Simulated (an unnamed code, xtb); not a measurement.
# Ranking isomers of C4H2BrFO

4 gas-phase structures of C4H2BrFO, from a drawn sample of its isomers (lower ones may exist). Each was relaxed with GFN2-xTB:

A. `Fc1cocc1Br`, a singlet
B. `Fc1ccc(Br)o1`, a singlet
C. `Fc1occc1Br`, a singlet
D. `Fc1ccoc1Br`, a singlet

Which do you expect lowest at r2SCAN-D4/def2-SVP, and how would the others follow?

Calculated order at r2SCAN-D4/def2-SVP: B (0.0), C (1.9), D (16.2), A (16.8) kJ/mol. Less than 1 kcal/mol parts B and C; D and A, so the order within those pairs means little.

Energies above the lowest of each column, in kJ/mol; the last columns are at PBE-D3(BJ)/def2-SVP geometries:

| structure | GFN2-xTB | HF/STO-3G | r2SCAN-D4/def2-SVP | PBE-D3(BJ)/def2-SVP | CCSD(T)/def2-SVP + ΔMP2/def2-TZVPP |
| --- | --- | --- | --- | --- | --- |
| B | 0.0 | 0.0 | 0.0 | 0.0 | 0.0 |
| C | 6.3 | 6.3 | 1.9 | 2.0 | 1.0 |
| D | 10.3 | 17.6 | 16.2 | 15.2 | 14.8 |
| A | 10.0 | 22.1 | 16.8 | 15.6 | 14.5 |

Every level run on B puts it lowest or level with the lowest. CCSD(T)/def2-SVP + ΔMP2/def2-TZVPP orders those it was run on as B (0.0), C (1.0), A (14.5), D (14.8) kJ/mol. Less than 1 kcal/mol parts B and C; A and D, so the order within those pairs means little. ΔMP2 is the change of the MP2 energy from the smaller to the larger basis.

Over these structures GFN2-xTB departs from r2SCAN-D4/def2-SVP by 4.3 kJ/mol on average once a common shift is removed. The r2SCAN-D4/def2-SVP energy: about 3.6 s on a shared host (unnamed code).

Hardware used for the timed runs behind this: 2 threads of Intel Xeon at 2.7 GHz. The machines were shared, and the unnamed code was a development build.
